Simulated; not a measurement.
Gas-phase electronic energies from the program, PBE0-D4/def2-TZVP geometries. CBS: MP2 limit from def2 TZ/QZ plus the TZ coupled-cluster correction, frozen cores. Functionals use def2-TZVPP. B3LYP here is the variant with VWN-RPA as its local correlation; programs differ in this. HSE06 is defined as in plane-wave codes. Scalar relativity is left out up to krypton. One conformer a species, not always the lowest.

Consider the redistribution: `C[CH2][Zn][Cl]` + `C[SiH](F)S` → `[SH][Zn][Cl]` + `CC[SiH](C)F`.

```json
{"level": "LDA (SPW92)", "ΔE (kJ/mol)": "-33.0", "difference from CCSD(T)/CBS": "13.4"}
{"level": "PBE-D4", "ΔE (kJ/mol)": "-33.6", "difference from CCSD(T)/CBS": "12.8"}
{"level": "revPBE-D4", "ΔE (kJ/mol)": "-34.0", "difference from CCSD(T)/CBS": "12.4"}
{"level": "BLYP-D4", "ΔE (kJ/mol)": "-34.5", "difference from CCSD(T)/CBS": "11.9"}
{"level": "B97M-V", "ΔE (kJ/mol)": "-41.8", "difference from CCSD(T)/CBS": "4.6"}
{"level": "B3LYP-D4", "ΔE (kJ/mol)": "-41.0", "difference from CCSD(T)/CBS": "5.4"}
{"level": "r2SCANh-D4", "ΔE (kJ/mol)": "-42.3", "difference from CCSD(T)/CBS": "4.1"}
{"level": "r2SCAN0-D4", "ΔE (kJ/mol)": "-45.8", "difference from CCSD(T)/CBS": "0.6"}
{"level": "HSE06-D4", "ΔE (kJ/mol)": "-41.8", "difference from CCSD(T)/CBS": "4.6"}
{"level": "BHLYP-D4", "ΔE (kJ/mol)": "-50.2", "difference from CCSD(T)/CBS": "-3.8"}
{"level": "CAM-B3LYP-D4", "ΔE (kJ/mol)": "-43.8", "difference from CCSD(T)/CBS": "2.6"}
{"level": "ωB97X-V", "ΔE (kJ/mol)": "-44.6", "difference from CCSD(T)/CBS": "1.8"}
{"level": "ωB97M-V", "ΔE (kJ/mol)": "-43.3", "difference from CCSD(T)/CBS": "3.1"}
{"level": "B2PLYP", "ΔE (kJ/mol)": "-39.9", "difference from CCSD(T)/CBS": "6.5"}
{"level": "PBE-QIDH", "ΔE (kJ/mol)": "-43.7", "difference from CCSD(T)/CBS": "2.7"}
{"level": "PBE", "ΔE (kJ/mol)": "-32.4", "difference from CCSD(T)/CBS": "14.0"}
{"level": "revPBE", "ΔE (kJ/mol)": "-31.6", "difference from CCSD(T)/CBS": "14.8"}
{"level": "BLYP", "ΔE (kJ/mol)": "-32.5", "difference from CCSD(T)/CBS": "13.9"}
{"level": "r2SCAN", "ΔE (kJ/mol)": "-39.4", "difference from CCSD(T)/CBS": "7.0"}
{"level": "PBE0", "ΔE (kJ/mol)": "-40.6", "difference from CCSD(T)/CBS": "5.8"}
{"level": "B3LYP", "ΔE (kJ/mol)": "-39.4", "difference from CCSD(T)/CBS": "7.0"}
{"level": "r2SCANh", "ΔE (kJ/mol)": "-41.8", "difference from CCSD(T)/CBS": "4.6"}
{"level": "r2SCAN0", "ΔE (kJ/mol)": "-45.2", "difference from CCSD(T)/CBS": "1.2"}
{"level": "BHLYP", "ΔE (kJ/mol)": "-49.2", "difference from CCSD(T)/CBS": "-2.8"}
{"level": "CAM-B3LYP", "ΔE (kJ/mol)": "-42.7", "difference from CCSD(T)/CBS": "3.7"}
{"level": "LC-ωPBE", "ΔE (kJ/mol)": "-42.8", "difference from CCSD(T)/CBS": "3.6"}
{"level": "RPA@PBE/def2-TZVPP", "ΔE (kJ/mol)": "-37.4", "difference from CCSD(T)/CBS": "9.0"}
{"level": "MP2/def2-SVP", "ΔE (kJ/mol)": "-40.4", "difference from CCSD(T)/CBS": "6.0"}
{"level": "CCSD/def2-SVP", "ΔE (kJ/mol)": "-45.7", "difference from CCSD(T)/CBS": "0.7"}
{"level": "CCSD(T)/def2-SVP", "ΔE (kJ/mol)": "-43.1", "difference from CCSD(T)/CBS": "3.3"}
{"level": "HF/def2-TZVPP", "ΔE (kJ/mol)": "-63.2", "difference from CCSD(T)/CBS": "-16.8"}
{"level": "MP2/def2-TZVPP", "ΔE (kJ/mol)": "-36.9", "difference from CCSD(T)/CBS": "9.5"}
{"level": "SCS-MP2/def2-TZVPP", "ΔE (kJ/mol)": "-39.8", "difference from CCSD(T)/CBS": "6.6"}
{"level": "CCSD/def2-TZVPP", "ΔE (kJ/mol)": "-44.7", "difference from CCSD(T)/CBS": "1.7"}
{"level": "CCSD(T)/def2-TZVPP", "ΔE (kJ/mol)": "-41.4", "difference from CCSD(T)/CBS": "5.0"}
{"level": "HF/def2-QZVPP", "ΔE (kJ/mol)": "-65.4", "difference from CCSD(T)/CBS": "-19.0"}
{"level": "MP2/def2-QZVPP", "ΔE (kJ/mol)": "-40.6", "difference from CCSD(T)/CBS": "5.8"}
{"level": "SCS-MP2/def2-QZVPP", "ΔE (kJ/mol)": "-43.3", "difference from CCSD(T)/CBS": "3.1"}
{"level": "MP2/CBS(def2)", "ΔE (kJ/mol)": "-42.0", "difference from CCSD(T)/CBS": "4.4"}
{"level": "CCSD/CBS(def2)", "ΔE (kJ/mol)": "-49.8", "difference from CCSD(T)/CBS": "-3.4"}
{"level": "CCSD(T)/CBS", "ΔE (kJ/mol)": "-46.4", "difference from CCSD(T)/CBS": "0"}
```

Largest T1 diagnostic among the species: 0.014.

From BLYP to BHLYP (50 % exact exchange), in def2-TZVPP and without D4, ΔE moves by −16.7 kJ/mol. Leaving LDA and LC-ωPBE aside and taking each functional with its dispersion term where it has one, the values spread over 16.6 kJ/mol, from BHLYP-D4 to PBE-D4.

CCSD(T)/CBS has its own doubt, a few kJ/mol, so smaller differences from it don't rank the levels.

Wall times of runs on species here (4 to 14 atoms): LC-wPBE/def2-TZVPP single point (3 runs), 1 to 1.9 s each on 4 threads; PBE-D4/def2-TZVPP single point (4 runs), 0.9 to 2 s each on 2 to 4 threads; CCSD(T)/def2-SVP single point (2 runs), 2.4 s each on 2 to 4 threads; r2SCANh-D4/def2-TZVPP single point (4 runs), 1.9 to 4.1 s each on 2 to 4 threads; PBE0-D4/def2-TZVP relaxation (4 runs), 7 to 19 s each on 2 to 4 threads; PBE0-D4/def2-TZVP vibrational analysis (4 runs), 20 s to 1.7 min each on 2 to 4 threads. They ran on AMD EPYC 9R45 or Arm Neoverse V2 (where recorded). Some hosts were shared with other jobs. The program was a development build.
